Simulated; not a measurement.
This geometry of CH4Cl2Si (8 atoms, charge 0, multiplicity 1) is a first-order saddle point.

Level of theory: RKS PBE-D4/def2-SVP.

```xyz
8
Properties=species:S:1:pos:R:3
Si -0.562 -0.097 0.427
H 0.935 -0.123 1.356
Cl 2.144 0.293 0.607
C -0.894 1.474 -0.577
H -1.980 1.534 -0.804
H -0.602 2.374 0.001
H -0.344 1.458 -1.539
Cl -0.820 -1.640 -0.973
```

**Question.** Which two structures does it join? (They come from a converged band through this point; their orientation in space is the band's.)

**Answer.** Bonds broken: Si1–H2, Si1–Cl3. Bonds formed: H2–Cl3. CH4Cl2Si becomes CH3ClSi + ClH.

Initial state:

```xyz
8
Properties=species:S:1:pos:R:3
Si 0.077 0.017 0.220
H -0.231 -0.161 1.674
Cl 2.137 0.217 0.030
C -0.765 1.498 -0.545
H -1.866 1.385 -0.489
H -0.473 2.425 -0.010
H -0.473 1.598 -1.609
Cl -0.529 -1.707 -0.771
```

Final state:

```xyz
8
Properties=species:S:1:pos:R:3
Si -0.657 -0.112 0.437
H 1.106 -0.117 1.353
Cl 2.258 0.293 0.720
C -0.919 1.466 -0.589
H -2.000 1.553 -0.840
H -0.619 2.366 -0.014
H -0.358 1.432 -1.546
Cl -0.935 -1.608 -1.022
```

**Question.** How far does it lie above each of them?

**Answer.** 2.68 eV above the first and 0.01 eV above the second. This is the barrier of this one path; another mechanism may lie lower. The orbitals stay closed-shell, which can raise the energy where a bond breaks towards radicals; this wasn't checked here.

Run time: 58 s on 2 threads of Arm Neoverse V2 (shared host), peak memory 0.13 GiB.
